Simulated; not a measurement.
Isolated molecules relaxed with PBE0-D4/def2-TZVP; ΔE leaves out vibrations. CCSD(T)/CBS adds triple-zeta CCSD(T) − MP2 to the extrapolated MP2 energy (def2 sets, frozen cores). DFT in def2-TZVPP. Each species was taken in one conformer, which may not be the lowest.

Reaction (redistribution): `C[SiH2][SiH]([AlH2])Cl` + `BCC(O)=S` → `[AlH2][SiH]([SiH3])Cl` + `CBCC(O)=S`

`C[SiH2][SiH]([AlH2])Cl`:

Z-matrix (Å, degrees):
```
C
Si 1 1.877
H 1 1.092 2 111.1
H 1 1.092 2 110.5 3 -120.0
H 1 1.092 2 110.8 3 120.2
Si 2 2.346 1 110.1 3 -59.0
H 2 1.489 1 110.9 3 179.7
H 2 1.491 1 110.2 3 60.4
Cl 6 2.084 2 108.4 1 -173.1
Al 6 2.454 2 113.0 1 63.6
H 6 1.495 2 107.4 1 -58.3
H 10 1.585 6 121.9 2 122.5
H 10 1.591 6 117.9 2 -55.6
```

`BCC(O)=S`:

Z-matrix (Å, degrees):
```
C
C 1 1.502
B 1 1.551 2 119.1
H 1 1.089 2 110.2 3 135.7
H 1 1.112 2 106.7 3 -110.9
S 2 1.620 1 123.6 3 -140.2
O 2 1.332 1 115.4 3 40.4
H 3 1.202 1 121.2 2 -25.4
H 3 1.193 1 120.4 2 159.4
H 7 0.968 2 109.7 1 -8.2
```

`[AlH2][SiH]([SiH3])Cl`:

Cartesian coordinates in Å:
```
Al -0.743 1.939 0.937
Si 0.433 0.467 -0.639
Si 0.279 -1.804 -0.083
Cl -0.337 0.688 -2.562
H -2.041 2.730 0.491
H -0.194 2.052 2.424
H 1.885 0.806 -0.721
H 0.952 -2.651 -1.102
H -1.152 -2.201 0.011
H 0.919 -2.025 1.243
```

`CBCC(O)=S`:

```xyz
13

C    -0.962   -1.809   -0.281
B    -0.200   -0.614    0.343
C    -0.117    0.790   -0.345
C     1.115    1.608   -0.104
O     1.506    1.687    1.168
S     1.942    2.365   -1.276
H    -1.656   -1.546   -1.082
H    -0.182   -2.442   -0.733
H    -1.460   -2.447    0.453
H     0.343   -0.767    1.411
H    -0.957    1.322    0.147
H    -0.352    0.775   -1.408
H     0.980    1.078    1.705
```

```csv
level,ΔE (eV)
PBE0-D4,-0.20
r2SCAN,-0.21
PBE0,-0.21
MP2/def2-TZVPP,-0.16
SCS-MP2/def2-TZVPP,-0.16
HF/CBS(def2),-0.19
MP2/CBS(def2),-0.15
CCSD/CBS(def2),-0.17
```

Question: What does CCSD(T)/CBS give? (Best estimate.)

Answer: The calculation gave: -0.17 eV. The listed levels differ from it by -0.03, -0.04, -0.04, 0.01, 0.01, -0.02, 0.02, 0.00 eV.

Largest T1 diagnostic among the species: 0.016.

CCSD(T)/CBS has its own doubt, a few kJ/mol and more with outer-core shells, so smaller differences from it don't rank the levels.

Wall-clock times of runs on species here (10 to 13 atoms): PBE0-D4/def2-TZVPP single point (4 runs), 2.6 to 9.5 s each on 2 to 4 threads; PBE0-D4/def2-TZVP relaxation (4 runs), 34 s to 3.1 min each on 2 to 4 threads; PBE0-D4/def2-TZVP vibrational analysis, 4.3 min on 2 threads; CCSD(T)/def2-TZVPP single point (4 runs), 1.8 to 22 min each on 2 to 4 threads. They ran on Arm Neoverse N1 or Arm Neoverse V1. The hosts were shared with other jobs. The program was a development build.
